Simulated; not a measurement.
Initial-state core-level shifts of the protactinium ion Pa+ when its valence configuration changes from [Rn] 5f2 7s2. Method: non-relativistic Kohn-Sham, PBE, spin-unpolarised, spherical densities, point nucleus; relativity is left out, which matters for an element this heavy; computed with a radial shooting solver on a logarithmic mesh with Libxc functionals. Shifts are changes of the shell-averaged eigenvalues in eV (positive: less bound); the change of the density at the nucleus, which sets a Mossbauer isomer shift, is in e/bohr^3, on a base of 5.437e+05.

5f3 7s1: 2p +7.506; 3s +7.835; 3d +7.808; 4d +7.715; density at nucleus -23.14
6d2 7s2: 2p -11.691; 3s -12.599; 3d -12.517; 4d -12.232; density at nucleus +23.02
5f2.5 7s1 7p0.5: 2p +3.428; 3s +3.601; 3d +3.587; 4d +3.533; density at nucleus -17.29
5f1.5 7s2 7p0.5: 2p -4.482; 3s -4.673; 3d -4.659; 4d -4.590; density at nucleus +8.05
5f1 6d1 7s2: 2p -5.685; 3s -6.110; 3d -6.070; 4d -5.950; density at nucleus +11.24
5f1 7s2 7p1: 2p -9.117; 3s -9.514; 3d -9.485; 4d -9.333; density at nucleus +16.59
7s2 7p2: 2p -18.806; 3s -19.655; 3d -19.598; 4d -19.226; density at nucleus +34.83
5f2 7s1 7p1: 2p -0.851; 3s -0.854; 3d -0.854; 4d -0.854; density at nucleus -10.84
5f2 6d0.5 7s1.5: 2p +1.203; 3s +1.188; 3d +1.193; 4d +1.183; density at nucleus -7.35

Timing: 10 timed runs behind this took 0.11 to 0.17 s of wall time each (median 0.13 s), on one thread (processor not recorded).
